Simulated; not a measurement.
Nd2+, configuration [Xe] 4f4.

Calculated with a radial shooting solver on a logarithmic mesh with Libxc functionals: non-relativistic Kohn-Sham, TPSS, spin-polarised, spherical densities, point nucleus; open shells are filled with parallel spins first (spin-orbit coupling, left out, can overturn this in heavy ions); meta-GGA in the generalised Kohn-Sham scheme; relativity is left out, which matters for an element this heavy.

Energy parts (Ry):
part                       energy
total                 -18572.0390
kinetic                18566.1794
electron-nucleus      -43965.1409
Hartree                 7255.5961
exchange-correlation    -428.6737

Orbitals (lengths in bohr, moments of r in powers of bohr; <r^-3> diverges for s and p1/2; r(max) is where P^2 peaks):
[
 {"orbital": "1s up", "occ.": "1", "eigenvalue (Ry)": "-3025.653", "<r^2>": "0.0008552", "r(max)": "0.01677", "<r^-3>": "-"},
 {"orbital": "1s down", "occ.": "1", "eigenvalue (Ry)": "-3025.653", "<r^2>": "0.0008552", "r(max)": "0.01677", "<r^-3>": "-"},
 {"orbital": "2s up", "occ.": "1", "eigenvalue (Ry)": "-474.8571", "<r^2>": "0.01370", "r(max)": "0.09205", "<r^-3>": "-"},
 {"orbital": "2s down", "occ.": "1", "eigenvalue (Ry)": "-474.8570", "<r^2>": "0.01370", "r(max)": "0.09205", "<r^-3>": "-"},
 {"orbital": "2p up", "occ.": "3", "eigenvalue (Ry)": "-449.8978", "<r^2>": "0.01023", "r(max)": "0.07180", "<r^-3>": "7277"},
 {"orbital": "2p down", "occ.": "3", "eigenvalue (Ry)": "-449.8977", "<r^2>": "0.01023", "r(max)": "0.07180", "<r^-3>": "7277"},
 {"orbital": "3s up", "occ.": "1", "eigenvalue (Ry)": "-103.5802", "<r^2>": "0.09023", "r(max)": "0.2581", "<r^-3>": "-"},
 {"orbital": "3s down", "occ.": "1", "eigenvalue (Ry)": "-103.4959", "<r^2>": "0.09013", "r(max)": "0.2580", "<r^-3>": "-"},
 {"orbital": "3p up", "occ.": "3", "eigenvalue (Ry)": "-92.67937", "<r^2>": "0.08513", "r(max)": "0.2452", "<r^-3>": "1443"},
 {"orbital": "3p down", "occ.": "3", "eigenvalue (Ry)": "-92.59860", "<r^2>": "0.08502", "r(max)": "0.2451", "<r^-3>": "1445"},
 {"orbital": "3d up", "occ.": "5", "eigenvalue (Ry)": "-72.45559", "<r^2>": "0.06917", "r(max)": "0.1973", "<r^-3>": "242.7"},
 {"orbital": "3d down", "occ.": "5", "eigenvalue (Ry)": "-72.39076", "<r^2>": "0.06905", "r(max)": "0.1972", "<r^-3>": "243.1"},
 {"orbital": "4s up", "occ.": "1", "eigenvalue (Ry)": "-21.18429", "<r^2>": "0.4612", "r(max)": "0.5948", "<r^-3>": "-"},
 {"orbital": "4s down", "occ.": "1", "eigenvalue (Ry)": "-20.96348", "<r^2>": "0.4610", "r(max)": "0.5944", "<r^-3>": "-"},
 {"orbital": "4p up", "occ.": "3", "eigenvalue (Ry)": "-17.05288", "<r^2>": "0.4920", "r(max)": "0.6035", "<r^-3>": "309.2"},
 {"orbital": "4p down", "occ.": "3", "eigenvalue (Ry)": "-16.82558", "<r^2>": "0.4919", "r(max)": "0.6028", "<r^-3>": "309.2"},
 {"orbital": "4d up", "occ.": "5", "eigenvalue (Ry)": "-9.79349", "<r^2>": "0.5785", "r(max)": "0.6186", "<r^-3>": "43.28"},
 {"orbital": "4d down", "occ.": "5", "eigenvalue (Ry)": "-9.55577", "<r^2>": "0.5795", "r(max)": "0.6175", "<r^-3>": "43.26"},
 {"orbital": "4f up", "occ.": "4", "eigenvalue (Ry)": "-1.32793", "<r^2>": "1.329", "r(max)": "0.6441", "<r^-3>": "5.459"},
 {"orbital": "4f down", "occ.": "0", "eigenvalue (Ry)": "-1.11006", "<r^2>": "1.501", "r(max)": "0.6438", "<r^-3>": "5.240"},
 {"orbital": "5s up", "occ.": "1", "eigenvalue (Ry)": "-3.66075", "<r^2>": "2.691", "r(max)": "1.392", "<r^-3>": "-"},
 {"orbital": "5s down", "occ.": "1", "eigenvalue (Ry)": "-3.54070", "<r^2>": "2.762", "r(max)": "1.404", "<r^-3>": "-"},
 {"orbital": "5p up", "occ.": "3", "eigenvalue (Ry)": "-2.56301", "<r^2>": "3.407", "r(max)": "1.522", "<r^-3>": "42.36"},
 {"orbital": "5p down", "occ.": "3", "eigenvalue (Ry)": "-2.46607", "<r^2>": "3.522", "r(max)": "1.537", "<r^-3>": "40.10"},
 {"orbital": "5d up", "occ.": "0", "eigenvalue (Ry)": "-1.03354", "<r^2>": "7.352", "r(max)": "2.040", "<r^-3>": "3.075"},
 {"orbital": "5d down", "occ.": "0", "eigenvalue (Ry)": "-0.98661", "<r^2>": "7.799", "r(max)": "2.100", "<r^-3>": "2.793"},
 {"orbital": "6s up", "occ.": "0", "eigenvalue (Ry)": "-0.91974", "<r^2>": "16.45", "r(max)": "3.520", "<r^-3>": "-"}
]

The highest occupied level is 4f up at -18.067 eV. Summed over all electrons, <r^2> = 42.69 bohr^2, which gives a Langevin (diamagnetic) susceptibility term of -33.8 x 10^-6 cm^3/mol. Spin moment in Bohr magnetons: 4. The spin density at the nucleus is 0.237 e/bohr^3 (1s 0.002, 2s -0.079, 3s -2.135, 4s 0.018, 5s 2.432). For comparison, the ionisation energy in NIST's Atomic Spectra Database is 22.09 eV (semi-empirical). In exact Kohn-Sham theory the highest level is minus the ionisation energy, but local and semilocal functionals leave it too shallow, through self-interaction and a potential that decays too fast; potentials with the right tail come closer.

Time and hardware: the run behind this took 0.25 s (wall time) on one thread (processor not recorded).
